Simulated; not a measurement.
`P[SiH]1CN1` + H₂S → `PS` + `C1N[SiH2]1`  (cleavage of the P–Si bond)

Isolated molecules relaxed with PBE0-D4/def2-TZVP; ΔE leaves out vibrations. CCSD(T)/CBS adds triple-zeta CCSD(T) − MP2 to the extrapolated MP2 energy (def2 sets, frozen cores). This one scheme is used for every species. Functionals use def2-TZVPP. B3LYP here is the variant with VWN-RPA as its local correlation; programs differ in this. Each species was taken in one conformer, which may not be the lowest.

`P[SiH]1CN1`:

Cartesian coordinates in Å:
```
P 2.099 0.929 0.422
Si 0.257 -0.335 0.503
C -1.442 0.257 0.166
N -0.733 -0.524 -0.896
H 1.682 1.551 -0.784
H 2.852 -0.075 -0.247
H 0.399 -1.462 1.458
H -2.262 -0.238 0.685
H -1.679 1.279 -0.121
H -1.174 -1.384 -1.186
```

H₂S:

Z-matrix (Å, degrees):
```
S
H 1 1.341
H 1 1.341 2 92.3
```

`PS`:

```xyz
5

P     0.540    0.574    0.146
S    -0.652   -1.138   -0.207
H    -0.331    1.219    1.063
H     0.080    1.348   -0.951
H     0.363   -2.003   -0.050
```

`C1N[SiH2]1`:

Cartesian coordinates in Å:
```
C 0.406 0.836 0.159
N -1.000 0.335 0.106
Si 0.109 -0.863 -0.451
H 0.599 1.684 -0.493
H 0.860 0.943 1.143
H -1.489 0.296 0.988
H 0.500 -1.990 0.426
H 0.017 -1.241 -1.877
```

(1) Is it downhill or uphill in electronic energy at CCSD(T)/CBS, and by how much? (Best estimate.)

(2) What do these levels give: r2SCAN-D4, B97M-V, B3LYP-D4, BHLYP-D4, ωB97M-V, BLYP, B3LYP, r2SCANh, LC-ωPBE, RPA@PBE/def2-TZVPP, CCSD/def2-TZVPP, HF/def2-QZVPP? (An estimate is asked.)

(3) What do rigid-rotor, harmonic-oscillator terms from PBE0-D4/def2-TZVP frequencies (298.15 K, 1 bar) make of the CCSD(T)/CBS value? (Estimate.)

Largest T1 diagnostic among the species: 0.014.

Answers

(1) The program gave: Uphill: ΔE = +21.7 kJ/mol.

(2) The calculation gave: r2SCAN-D4 22.6, B97M-V 24.6, B3LYP-D4 19.1, BHLYP-D4 18.3, ωB97M-V 19.1, BLYP 14.1, B3LYP 15.0, r2SCANh 21.5, LC-ωPBE 22.5, RPA@PBE/def2-TZVPP 21.6, CCSD/def2-TZVPP 23.2, HF/def2-QZVPP 10.0 kJ/mol.

(3) The calculation gave: ΔZPE = +4.9 kJ/mol, ΔH = +23.4 kJ/mol, ΔS = 6 J/(mol·K), ΔG = +21.7 kJ/mol.

In def2-TZVPP, CCSD(T) changes the Hartree–Fock value by +14.0 kJ/mol (the triples alone add +1.6 kJ/mol) and MP2 changes it by +12.2 kJ/mol. Leaving LDA and LC-ωPBE aside and taking each functional with its dispersion term where it has one, the values, not all of them listed here, spread over 6.7 kJ/mol, from B2PLYP to B97M-V. LDA lies +4.7 kJ/mol from PBE without D4.

Wall times of runs on species here (3 to 10 atoms): PBE0-D4/def2-TZVPP single point (4 runs), 0.25 to 4.2 s each; B3LYP-D4/def2-TZVPP single point (4 runs), 0.25 to 7 s each; BHLYP-D4/def2-TZVPP single point (4 runs), 1.1 to 75 s each; PBE0-D4/def2-TZVP relaxation (4 runs), 0.6 to 45 s each; MP2/def2-QZVPP single point (2 runs), 14 to 29 s each; PBE0-D4/def2-TZVP vibrational analysis (4 runs), 2.9 s to 3.3 min each. They ran on 2 threads of Arm Neoverse V1 (where recorded). Some hosts were shared, and the program was a development build.
